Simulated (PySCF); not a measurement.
An unknown gives this computed stick spectrum. The calculation used TDDFT PBE0/def2-SVPD, vertical, gas phase, core orbitals frozen in the response in PySCF 2.14.0, density-fitted response routines. Geometries: GFN2-xTB, one conformer each.

| state | E (eV) | f |
| --- | --- | --- |
| S1 | 5.20 | 0.0015 |
| S2 | 6.95 | 0.186 |
| S3 | 7.23 | 0.0009 |
| S4 | 7.37 | 0.016 |
| S5 | 7.64 | 0.0038 |
| S6 | 7.91 | 0.0019 |

Orbital energies (eV): HOMO-3 -9.73, HOMO-2 -9.56, HOMO-1 -8.44, HOMO -7.85, LUMO -0.68, LUMO+1 0.66, LUMO+2 1.22.

**Question.** Which structure fits?
A. `N#CC/C(=C(\C)F)C`
B. `C1CN=C([C@H]1C)C(F)F`
C. `C=NC(=C)C/C=C\F`

**Answer.** B. Its S1 lies at 5.20 eV; the nearest of the others has S1 at 4.31 eV. S1 is HOMO→LUMO (99%). Löwdin shares by element: HOMO nitrogen 56%, carbon 26% or more (atoms not listed hold the other 18%); LUMO carbon 36% or more, nitrogen 35%, fluorine 5% or more (atoms not listed hold the other 23%). At the same level the other candidates give, for their lowest levels:
- `C=NC(=C)C/C=C\F`: 4.31 eV (f 0.036); 5.27 eV (f 0.020); 5.78 eV (f 0.062); 6.30 eV (f 0.051); 6.46 eV (f 0.036); T1 3.27 eV; HOMO -6.82, LUMO -1.14 eV
- `C/C(F)=C(/C)CC#N`: 6.26 eV (f 0.014); 6.77 eV (f 0.141); 6.83 eV (f 0.074); 7.14 eV (f 0.043); 7.40 eV (f 0.005); T1 4.18 eV; HOMO -7.24, LUMO 0.00 eV
Triplets come from the Tamm–Dancoff approximation.

Run times: 3 timed runs behind this (TDDFT PBE0/def2-SVPD; inputs of 16 to 18 atoms) needed 44 to 73 s of wall time each, on one thread of Arm Neoverse V1 or Arm Neoverse V2 (where recorded). Some hosts were shared with other jobs.
